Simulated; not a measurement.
All-electron atom: the molybdenum ion Mo+ in [Ar] 3d10 4s2 4p5.5 4d5 5d0.5 (fractional occupations, a model configuration).

Calculated with a radial shooting solver on a logarithmic mesh with Libxc functionals: scalar-relativistic Kohn-Sham, PBEsol, spin-unpolarised, spherical densities, finite nucleus; Fermi nuclear charge, rms radius 4.4091 fm.

Energy parts (hartree):
| part | energy |
|---|---|
| total | -4045.30810 |
| kinetic | 4170.60936 |
| electron-nucleus | -9734.95219 |
| Hartree | 1639.93957 |
| exchange-correlation | -120.90484 |

Orbitals (lengths in bohr, moments of r in powers of bohr; <r^-3> diverges for s and p1/2):
1s: occ. 2; eigenvalue (hartree) -728.4403; <r^2> 0.001670; <r^4> 7.219e-06
2s: occ. 2; eigenvalue (hartree) -103.2566; <r^2> 0.02788; <r^4> 0.001337
2p: occ. 6; eigenvalue (hartree) -92.37824; <r^2> 0.02194; <r^-3> 2550; <r^4> 0.0009580
3s: occ. 2; eigenvalue (hartree) -17.92211; <r^2> 0.2110; <r^4> 0.06896
3p: occ. 6; eigenvalue (hartree) -14.35696; <r^2> 0.2160; <r^-3> 424.4; <r^4> 0.07612
3d: occ. 10; eigenvalue (hartree) -8.55019; <r^2> 0.2074; <r^-3> 56.37; <r^4> 0.08343
4s: occ. 2; eigenvalue (hartree) -2.77134; <r^2> 1.381; <r^4> 2.892
4p: occ. 5.5; eigenvalue (hartree) -1.81653; <r^2> 1.732; <r^-3> 61.34; <r^4> 4.774
4d: occ. 5; eigenvalue (hartree) -0.50733; <r^2> 3.814; <r^-3> 4.187; <r^4> 28.67
5d: occ. 0.5; eigenvalue (hartree) -0.11925; <r^2> 57.46; <r^-3> 0.2154; <r^4> 4882

The highest occupied level is 5d at -3.245 eV. The density falls to 0.001 e/bohr^3 at r = 3.89 bohr. Summed over all electrons, <r^2> = 64.07 bohr^2, which gives a Langevin (diamagnetic) susceptibility term of -50.7 x 10^-6 cm^3/mol. The electron density at the nucleus is 9.253e+04 e/bohr^3 (large components only).

The run behind this took 0.15 s on one thread (processor not recorded).
